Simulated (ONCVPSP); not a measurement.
**Pseudopotential generation for Np (Z = 93): ONCV, PBE, scalar-relativistic.**

Np (Z = 93), optimised norm-conserving Vanderbilt (ONCV), made with ONCVPSP 4.0.1 (PBE, scalar-relativistic). Core [Xe] 4f14 5d10, reference 5f4 6s2 6p6 6d2 7s1. Waves: 6s+7s: rc 2.30 bohr, ncon 3, nbas 6, qcut 4.7 1/bohr, 2 projectors; 6p: rc 2.10 bohr, ncon 3, nbas 6, qcut 4 1/bohr, 2 projectors, debl 2 Ha; 6d: rc 2.65 bohr, ncon 5, nbas 9, qcut 4 1/bohr, 2 projectors, debl 2.5 Ha; 5f: rc 1.90 bohr, ncon 5, nbas 9, qcut 9.2 1/bohr, 2 projectors, debl 0.6 Ha. Local part: polynomial inside 1.30 bohr (lpopt 5, dvloc0 3 Ha). Core correction: Teter function, fcfact 1.75, rcfact 1.45.

Poles of the logarithmic derivatives, all-electron (AE) and pseudo (PS). Narrow ghost or core levels that the grid stepped over were put in at their known energies. s: poles at -1.6, 3.6 (AE) and -1.6, -1.6, 3.5 (PS) Ha. p: poles at 0.1 (AE) and 0.1, 2.8 (PS) Ha. d: poles at 0.7, 4.7 (AE) and 0.7, 4.4 (PS) Ha. f: poles at 0.3 (AE) and 0.3 (PS) Ha. Test radii: s 2.33, p 2.13, d 2.69, f 1.93 bohr.

- Cutoffs needed: 35 Ha and 39 Ha (the cutoffs (Ha) at which the residual kinetic energy of the hardest occupied pseudo-wave falls to 1 and 0.1 mHa per electron)
- Ghost test: ghosts flagged at negative energy: s at -43.9 eV; GHOST(+) flagged for p at 74.9 eV, d at 139.9 eV; a true bound ghost makes a file unfit for plane-wave use
- Largest excitation error: +116 meV (all-electron minus pseudo) for 5f3 6s2 6p6 6d2 7s2, out of 4 test configurations
- rms error of d²Exc/dni dnj: 4.98 mHa without and 2.46 mHa with the model core

Timing: the ONCVPSP run behind this took 7.6 s on one thread (processor not recorded). Launch command: `oncvpsp.x < Np.dat > Np.out`.
